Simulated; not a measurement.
Reactions of C₅H₁₂S, SMILES `CCCSCC`.

Program: an electronic-structure code. Geometries: PBE0-D4/def2-TZVP. ΔE: electronic, gas phase. CCSD(T)/CBS is the MP2 limit (def2-TZVPP, def2-QZVPP) plus CCSD(T) − MP2 in def2-TZVPP, frozen cores. This one scheme is used for every species. Functionals use def2-TZVPP. def2 core potentials past Kr. For In, Se, Sn, Zr outer-core shells are correlated without core-valence functions, which leaves a few kJ/mol of doubt a bond. Scalar relativity is left out up to krypton. Each species was taken in one conformer, which may not be the lowest.

| reaction | CCSD/CBS(def2) (kJ/mol) | ωB97M-V (kJ/mol) | ωB97X-V (kJ/mol) | CCSD(T)/CBS(def2) (kJ/mol) |
| --- | --- | --- | --- | --- |
| `CCCSCC` + `C[SiH2]O` → `CCO[SiH2]C` + `CCCS` | 39 | 37 | 34 | 41 |
| `CCCSCC` + `N[CH2][SnH3]` → `CN[CH2][SnH3]` + `CCCSC` | 27 | 26 | 24 | 28 |
| `CCCSCC` + NH₃ → `CCCN` + `CCS` | 32 | 32 | 30 | 36 |
| `CCCSCC` + `[SH][SnH3]` → `CC[S][SnH3]` + `CCSC` | 16 | 16 | 16 | 14 |
| `CCCSCC` + H₂ → `CCSC` + `CC` | -60 | -58 | -58 | -55 |
| `CCCSCC` + `CN[SiH]([SiH3])Cl` → `CN(C)[SiH]([SiH3])Cl` + `CCCSC` | 30 | 27 | 26 | 29 |
| `CCCSCC` + `[OH][InH][Cl]` → `CC[O][InH][Cl]` + `CCSC` | 48 | 47 | 44 | 49 |
| `CCCSCC` + `CC[O][Zr]([OH])([OH])[O]CC` → `CC[O][Zr]([OH])([O]CC)[O]CC` + `CCCS` | 31 | 30 | 27 | 32 |
| `CCCSCC` + `C[Se]C=N` → `C/N=C\[Se]C` + `CCSCC` | 12 | 12 | 11 | 9 |
| `CCCSCC` + `CCC(C)CO` → `CCCCC(CC)CO` + `CCS` | 4 | 5 | 5 | 5 |

Largest T1 diagnostic: 0.015, for `[OH][InH][Cl]`.

Wall-clock times of runs on species here (2 to 27 atoms): PBE0-D4/def2-TZVPP single point (26 runs), 0.05 to 14 s each on 2 to 11 threads, plus one NVIDIA H100 GPU for 6 of the runs; PBE0-D4/def2-TZVP vibrational analysis (16 runs), 0.15 s to 9.1 min each on 2 to 8 threads. They ran on various AMD EPYC, Arm Neoverse and Intel Xeon processors (where recorded). Some hosts and some GPUs were shared with other jobs. The program was a development build.
